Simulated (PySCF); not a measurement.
**²⁹Si chemical shifts**

All values are calculated (PySCF): GFN2-xTB geometry, NMR shieldings at PBE0/pcSseg-1/GIAO. A single conformation, isolated molecule, non-relativistic Hamiltonian, fast rotation and ring inversion assumed for equivalent nuclei.

Shieldings were converted by a linear fit to measured shifts: ²⁹Si (scatter 8.9 ppm rms, 25.8 ppm with the 6 outliers that the fit left out vs TMS, solution or neat liquid). A few per cent of atoms miss by over 2 rms, more outside the fitted compound classes.

Give the ²⁹Si shifts of `CO[Si](F)(OC)C(F)(F)F`, `C=CN([SiH3])[C@@H](C)C[SiH3]`, `CN(C)[Si@H]1CCC[SiH2]1`, `C[Si](C)(Cl)[Si](C)(C)Cl`, `C[SiH2][Si@H]([SiH2]Cl)[SiH2]C=O`, `C/C=C\C[SiH2][SiH2]NC`.

## Answers


```
                                                     compound                                               environment  δ (ppm)
                                        CO[Si](F)(OC)C(F)(F)F                               silicon bonded to C, F, 2 O    -78.5
[CH2:1]=[CH:2][N:3]([SiH3:4])[C@@H:5]([CH3:6])[CH2:7][SiH3:8]                             Si4: silicon bonded to N, 3 H    -48.8
[CH2:1]=[CH:2][N:3]([SiH3:4])[C@@H:5]([CH3:6])[CH2:7][SiH3:8]                             Si8: silicon bonded to C, 3 H    -68.6
 [CH3:1][N:2]([CH3:3])[Si@H:4]1[CH2:5][CH2:6][CH2:7][SiH2:8]1  Si4: silicon bonded to C, N, Si, H, in a 5-membered ring    -13.8
 [CH3:1][N:2]([CH3:3])[Si@H:4]1[CH2:5][CH2:6][CH2:7][SiH2:8]1   Si8: silicon bonded to C, Si, 2 H, in a 5-membered ring    -72.9
                                     C[Si](C)(Cl)[Si](C)(C)Cl                        silicon bonded to 2 C, Cl, Si (×2)      7.3
  [CH3:1][SiH2:2][Si@H:3]([SiH2:4][Cl:5])[SiH2:6][CH:7]=[O:8]                        Si4: silicon bonded to Cl, Si, 2 H    -36.1
  [CH3:1][SiH2:2][Si@H:3]([SiH2:4][Cl:5])[SiH2:6][CH:7]=[O:8]                         Si6: silicon bonded to C, Si, 2 H    -62.0
  [CH3:1][SiH2:2][Si@H:3]([SiH2:4][Cl:5])[SiH2:6][CH:7]=[O:8]                         Si2: silicon bonded to C, Si, 2 H    -64.8
  [CH3:1][SiH2:2][Si@H:3]([SiH2:4][Cl:5])[SiH2:6][CH:7]=[O:8]                            Si3: silicon bonded to 3 Si, H   -130.7
   [CH3:1]/[CH:2]=[CH:3]\[CH2:4][SiH2:5][SiH2:6][NH:7][CH3:8]                         Si6: silicon bonded to N, Si, 2 H    -47.3
   [CH3:1]/[CH:2]=[CH:3]\[CH2:4][SiH2:5][SiH2:6][NH:7][CH3:8]                         Si5: silicon bonded to C, Si, 2 H    -70.0
```

Cost: 6 timed runs behind this (PBE0/pcSseg-1 NMR shielding; inputs of 16 to 23 atoms) needed 47 s to 1.7 min of wall time each (median 58 s), on one thread of various Arm Neoverse and Intel Xeon processors (where recorded). Some hosts were shared with other jobs.
